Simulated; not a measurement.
A set of 12 reactions (group exchange), with CCSD(T)/CBS values in kJ/mol:

```json
{"reaction": "`O[SiH]([AlH2])S` + `COC` → `C[SiH](O)S` + `C[O][AlH2]`", "ΔE": "-229.8"}
{"reaction": "`N[Si](F)(F)F` + `N[SiH](O)Br` → `N[SiH](O)[Si](N)(F)F` + `FBr`", "ΔE": "532.9"}
{"reaction": "`Cl[CH2][ZnH]` + `C1=C[SiH2]1` → `[ZnH][C]1=C[SiH2]1` + `CCl`", "ΔE": "-37.7"}
{"reaction": "`C[S][GeH2][CH3]` + `C=CCC` → `C[S][GeH3]` + `C=CCCC`", "ΔE": "35.4"}
{"reaction": "`C[SiH2][Se]C` + `[AlH2][SiH3]` → `C[SiH2][SiH2][AlH2]` + `C[SeH]`", "ΔE": "56.4"}
{"reaction": "`C[SiH](Cl)N[SiH2]Cl` + CH₃NH₂ → `C[SiH](N)Cl` + `CN[SiH2]Cl`", "ΔE": "2.8"}
{"reaction": "`B[BH][GeH3]` + CH₄ → `BBC` + GeH₄", "ΔE": "13.0"}
{"reaction": "`COC(F)[SeH]` + `[AlH2][CH2]Cl` → `Cl[CH2][AlH][SeH]` + `COCF`", "ΔE": "-190.9"}
{"reaction": "`N[SiH](F)F` + `NC(F)(F)N[SiH3]` → `N[Si](F)(F)[SiH3]` + `NC(N)(F)F`", "ΔE": "56.9"}
{"reaction": "`N#[C][GeH2][SH]` + SiH₄ → `[SiH3][GeH2][SH]` + `C#N`", "ΔE": "4.5"}
{"reaction": "`F/C=C(\\F)C(F)F` + `CCF` → `CC(F)C(F)F` + `F/C=C/F`", "ΔE": "-10.6"}
{"reaction": "`C=[N][GeH2][NH2]` + `N[SiH](O)O` → `[NH2][GeH2][SiH](N)O` + `C=NO`", "ΔE": "295.4"}
```

Calculated with an electronic-structure code (gas phase, PBE0-D4/def2-TZVP geometries, no zero-point term in ΔE). CCSD(T)/CBS adds triple-zeta CCSD(T) − MP2 to the extrapolated MP2 energy (def2 sets, frozen cores). This one scheme is used for every species. Double bonds are as drawn, so ΔE can hold a change between cis and trans. DFT in def2-TZVPP. B3LYP here is the variant with VWN-RPA as its local correlation; programs differ in this. For Br, Ge, Se outer-core shells are correlated without core-valence functions, which leaves a few kJ/mol of doubt a bond. Scalar relativity is left out up to krypton. One conformer a species, not always the lowest. Close contacts that the SMILES don't draw, and that count in the energies: S···Al 2.49 Å in `O[SiH]([AlH2])S`.

(1) Give the mean, mean absolute and largest difference (level minus CCSD(T)/CBS, kJ/mol) for: PBE-D4, PBE0-D4, ωB97X-V, B2PLYP, PBE, B3LYP, HF/def2-TZVPP, MP2/def2-TZVPP, SCS-MP2/def2-TZVPP, CCSD/def2-TZVPP, CCSD(T)/def2-TZVPP, MP2/def2-QZVPP, HF/CBS(def2), CCSD/CBS(def2). (Best estimate.)

The largest T1 diagnostic in the set is 0.015, for `[ZnH][C]1=C[SiH2]1` (customary mark 0.02).

CCSD(T)/CBS is a level of theory with its own doubt, and the functionals carry their triple-zeta basis error, so these figures describe this set and don't rank the functionals.

## Answers

(1) The calculation gave: 
| level | mean | mean absolute | largest |
| --- | --- | --- | --- |
| PBE-D4 | -8.6 | 17.7 | -59.7 |
| PBE0-D4 | -5.1 | 10.1 | -29.0 |
| ωB97X-V | -3.2 | 6.7 | -23.7 |
| B2PLYP | -1.1 | 3.4 | -9.6 |
| PBE | -8.7 | 17.6 | -55.9 |
| B3LYP | -4.3 | 7.3 | -27.8 |
| HF/def2-TZVPP | 4.6 | 13.4 | 39.2 |
| MP2/def2-TZVPP | 4.1 | 7.5 | 21.7 |
| SCS-MP2/def2-TZVPP | 3.0 | 6.4 | 14.2 |
| CCSD/def2-TZVPP | 0.8 | 2.7 | 6.9 |
| CCSD(T)/def2-TZVPP | 0.2 | 2.4 | 6.7 |
| MP2/def2-QZVPP | 4.0 | 7.8 | 23.2 |
| HF/CBS(def2) | 4.6 | 13.9 | 37.2 |
| CCSD/CBS(def2) | 0.5 | 2.3 | 8.0 |

Wall-clock times of runs on species here (2 to 15 atoms): PBE-D4/def2-TZVPP single point (48 runs), 0.3 to 17 s each on 2 to 4 threads, plus one NVIDIA H100 GPU for 3 of the runs; PBE0-D4/def2-TZVPP single point (48 runs), 0.25 to 15 s each on 2 to 4 threads, plus one NVIDIA H100 GPU for 3 of the runs; CCSD(T)/def2-QZVPP single point (11 runs), 3.2 to 72 s each on 2 to 4 threads, plus one NVIDIA H100 GPU for 5 of the runs; MP2/def2-QZVPP single point (35 runs), 4.3 to 61 s each on 2 to 4 threads, plus one NVIDIA H100 GPU for 4 of the runs; CCSD(T)/def2-TZVPP single point (46 runs), 0.55 s to 7.5 min each on 2 to 4 threads, plus one NVIDIA H100 GPU for 8 of the runs; PBE0-D4/def2-TZVP vibrational analysis (38 runs), 1.7 s to 3.2 min each on 2 to 4 threads, plus one NVIDIA H100 GPU for one of the runs. They ran on various AMD EPYC, Arm Neoverse and Intel Xeon processors (where recorded). Some hosts and some GPUs were shared, so the times are rough. The program was a development build.
